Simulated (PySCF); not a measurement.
Identify the unknown among the candidates.

All candidates are C5H8O2.

* UV, first state: lowest singlet excitation: 5.66 eV (219 nm, f = 0.001) [TDDFT CAM-B3LYP/def2-SVPD]
* Polarisability: 63.7 au [CAM-B3LYP/def2-SVPD]
* Rotational structure: rotational constants A, B, C: 4.707, 2.571, 1.780 GHz [PBE0-D3(BJ)/def2-SVP]
* NMR, other nuclei: isotropic shieldings of nuclei other than C and H, by class: -128 (1 O), 125 (1 O) ppm [GIAO PBE0/pcSseg-1]
* Triplet: lowest triplet excitation (Tamm–Dancoff): 5.16 eV [TDA CAM-B3LYP/def2-SVPD]
* UV, strongest line: among the 10 lowest singlet transitions: S3 at 7.72 eV (161 nm, f = 0.082) [TDDFT CAM-B3LYP/def2-SVPD]
* Dipole: 5.06 D [CAM-B3LYP/def2-SVPD]
* 13C NMR: chemical shifts (computed TMS as zero) by class: 167.3 (1 C), 69.3 (1 C), 32.1 (1 C), 25.1 (1 C), 23.3 (1 C) ppm [GIAO PBE0/pcSseg-1]

The electronic properties come from PySCF, for the isolated species, density fitting. Levels stand in brackets. The structure is a single PBE0-D3(BJ)/def2-SVP conformer in the gas phase; no vibrational or solvent corrections. NMR values are class means; diastereotopic atoms form classes of their own.

Problem. Which candidate is it?
A. `C=C[C@H](C)C(=O)O`
B. `CC(=O)/C=C(/C)O`
C. `C=CC(=O)OCC`
D. `O=C1CCCCO1`

Solution. D. It is `O=C1CCCCO1`. Numbering: `[O:1]=[C:2]1[CH2:3][CH2:4][CH2:5][CH2:6][O:7]1`. Its formula, C5H8O2, gives 2 degrees of unsaturation: 1 ring and 1 π bond in the structure found. 5 carbons fall into 5 classes; from least to most shielded: ester carbonyl carbon [C2] (167.3 ppm), ring sp3 carbon bound to oxygen [C6] (69.3 ppm), sp3 carbon next to a carbonyl [C3] (32.1 ppm), ring CH2 carbon [C5] (25.1 ppm), ring CH2 carbon [C4] (23.3 ppm). The other shieldings belong to: -128 ppm, ester carbonyl oxygen [O1]; 125 ppm, ester single-bonded oxygen [O7]. The optimised geometry has point group C1 and is an asymmetric top.

The others, at the same levels:
- `C=C[C@H](C)C(=O)O` fails: its computed lowest triplet excitation (Tamm–Dancoff) is 4.32 eV (against 5.16 eV), strongest line among the 10 lowest singlet transitions is S2 at 7.07 eV (175 nm, f = 0.269) (against S3 at 7.72 eV) and static isotropic polarisability is 68.7 au (against 63.7 au).
- `C=CC(=O)OCC` fails: its computed 13C shifts are 169.5 (1 C), 141.5 (1 C), 136.1 (1 C), 61.2 (1 C), 15.3 (1 C) ppm, rotational constant A is 8.267 GHz (against 4.707 GHz) and smallest rotational constant is 1.190 GHz (against 1.780 GHz).
- `CC(=O)/C=C(/C)O` fails: its computed 13C shifts are 204.1 (1 C), 187.7 (1 C), 100.7 (1 C), 29.3 (1 C), 23.6 (1 C) ppm, lowest singlet excitation is 4.53 eV (274 nm, f = 0.001) (against 5.66 eV) and lowest triplet excitation (Tamm–Dancoff) is 3.39 eV (against 5.16 eV).

Each candidate is one conformer, not necessarily the lowest. Dipoles, sizes and rotational constants follow the conformer. The torsions of the flexible species, by atom-mapped SMILES:
- `[CH2:1]=[CH:2][C@H:3]([CH3:4])[C:5](=[O:6])[OH:7]`: C1–C2–C3–C4 -122°, C2–C3–C5–O6 81°, H–O7–C5–C3 177°
- `[CH2:1]=[CH:2][C:3](=[O:4])[O:5][CH2:6][CH3:7]`: C1–C2–C3–O4 0°, C2–C3–O5–C6 180°, C3–O5–C6–C7 180°
- `[CH3:1][C:2](=[O:3])/[CH:4]=[C:5](/[CH3:6])[OH:7]`: C1–C2–C4–C5 -179°, H–O7–C5–C4 0°

The conformers of `O=C1CCCCO1` aren't listed.

Wall time of the runs with 15 atoms in the input: PBE0/pcSseg-1 NMR shielding (3 runs), 13 to 21 s each; PBE0-D3(BJ)/def2-SVP geometry optimisation (2 runs), 18 to 53 s each; TDDFT CAM-B3LYP/def2-SVPD (3 runs), 1.8 to 2.2 min each. They ran on one thread of Arm Neoverse V1 (where recorded). The times give a sense of scale, and aren't a controlled comparison. Some hosts were shared with other jobs.
